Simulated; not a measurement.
Reaction (formal exchange of groups at a C–N bond): `NCC(O)=S` + BH₃ → `BCC(O)=S` + NH₃

Gas-phase electronic energies from the program, PBE0-D4/def2-TZVP geometries. CBS: MP2 limit from def2 TZ/QZ plus the TZ coupled-cluster correction, frozen cores. This one scheme is used for every species. Functionals use def2-TZVPP. One conformer a species, not always the lowest.

| level | ΔE (kJ/mol) | difference from CCSD(T)/CBS |
| --- | --- | --- |
| ωB97X-V | -59.5 | 6.8 |
| ωB97M-V | -64.6 | 1.7 |
| B2PLYP | -62.4 | 3.9 |
| PBE | -71.7 | -5.4 |
| MP2/def2-TZVPP | -65.1 | 1.2 |
| SCS-MP2/def2-TZVPP | -58.8 | 7.5 |
| CCSD/def2-TZVPP | -60.6 | 5.7 |
| MP2/def2-QZVPP | -67.9 | -1.6 |
| SCS-MP2/def2-QZVPP | -61.7 | 4.6 |
| MP2/CBS(def2) | -69.2 | -2.9 |
| CCSD(T)/CBS | -66.3 | 0 |

Largest T1 diagnostic among the species: 0.016.

In def2-TZVPP, CCSD(T) changes the Hartree–Fock value by −16.7 kJ/mol (the triples alone add −1.5 kJ/mol) and MP2 changes it by −19.7 kJ/mol. From PBE to PBE0 (25 % exact exchange), in def2-TZVPP and without D4, ΔE moves by +3.7 kJ/mol.

CCSD(T)/CBS has its own doubt, a few kJ/mol and more with outer-core shells, so smaller differences from it don't rank the levels.

Wall-clock times of runs on species here (4 to 10 atoms): B97M-V/def2-TZVPP single point (2 runs), 1.1 to 1.2 s each on 2 threads; CCSD(T)/def2-TZVPP single point (4 runs), 0.85 s to 2.3 min each on 2 to 4 threads. They ran on various AMD EPYC and Arm Neoverse processors (where recorded). Some hosts were shared, and the program was a development build.
